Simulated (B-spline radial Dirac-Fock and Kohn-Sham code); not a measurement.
## X-ray form factors of neptunium in several charge states

Calculated with an atomic code on a B-spline grid, using configuration-average Dirac-Fock orbitals.

Configurations: Np⁵⁶⁺ [Kr] 4d1; Np⁵⁷⁺ [Ar] 3d10 4s2 4p6; Np⁶⁰⁺ [Ar] 3d10 4s2 4p3; Np⁶¹⁺ [Ar] 3d10 4s2 4p2; Np⁶³⁺ [Ar] 3d10 4s2. The first column is f₀ of Np⁵⁶⁺, the others are differences from it.

```
s (Å⁻¹)   Np⁵⁶⁺  Δ Np⁵⁷⁺  Δ Np⁶⁰⁺  Δ Np⁶¹⁺  Δ Np⁶³⁺
      0  37.000   -1.000   -4.000   -5.000   -7.000
    0.1  36.902   -0.992   -3.969   -4.961   -6.946
    0.2  36.612   -0.968   -3.876   -4.846   -6.788
    0.3  36.136   -0.930   -3.725   -4.659   -6.530
    0.4  35.489   -0.878   -3.523   -4.408   -6.183
    0.5  34.688   -0.815   -3.276   -4.101   -5.760
    0.7  32.708   -0.666   -2.686   -3.368   -4.745
    0.9  30.385   -0.502   -2.036   -2.559   -3.621
    1.1  27.913   -0.344   -1.404   -1.770   -2.521
    1.4  24.285   -0.152   -0.620   -0.787   -1.141
```
